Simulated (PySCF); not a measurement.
Electron correlation in At²⁺ (astatine, charge +2)

[Xe] 4f14 5d10 6s2 6p2 6d1, one real determinant (an excited configuration). Calculation: PySCF 2.14, in x2c-TZVPPall with one added diffuse shell each of s, p, d, f type (12s8p7d4f, 99 functions); the spin-free X2C one-electron Hamiltonian (Gaussian nucleus). Frozen: [Kr] 4d10 4f14; 23 electrons correlated.

MP2 pair energies summed by pair of shells (mhartree):

| pair | energy | share (%) |
| --- | --- | --- |
| 5d-5d | -243.73 | 43.5 |
| 5d-6s | -79.22 | 14.1 |
| 5p-5d | -62.01 | 11.1 |
| 5d-6p | -43.97 | 7.8 |
| 6s-6p | -23.72 | 4.2 |
| 5p-5p | -21.10 | 3.8 |
| 5s-5d | -14.67 | 2.6 |
| 6s-6d | -13.16 | 2.3 |
| 5d-6d | -11.63 | 2.1 |
| 6s-6s | -10.84 | 1.9 |
| 5p-6s | -9.76 | 1.7 |
| 5s-5p | -7.43 | 1.3 |
| 6p-6d | -7.10 | 1.3 |
| 5p-6p | -4.19 | 0.7 |
| 6p-6p | -3.93 | 0.7 |
| 5s-5s | -1.82 | 0.3 |
| 5s-6s | -0.79 | 0.1 |
| 5p-6d | -0.62 | 0.1 |
| 5s-6p | -0.38 | 0.1 |
| 5s-6d | -0.09 | 0.0 |

Total MP2 correlation energy: -560.16 mhartree.

Same-spin part -208.37 and opposite-spin part -351.78 mhartree; SCS-MP2 scales them by 1/3 and 6/5 to -491.60 mhartree.

The reference is one real determinant that mixes LS terms of this configuration.

This basis was not built for core-valence correlation, so the inner-shell part is incomplete.

Spin-orbit coupling is strong in this species, so the high-spin LS determinant is a model state.
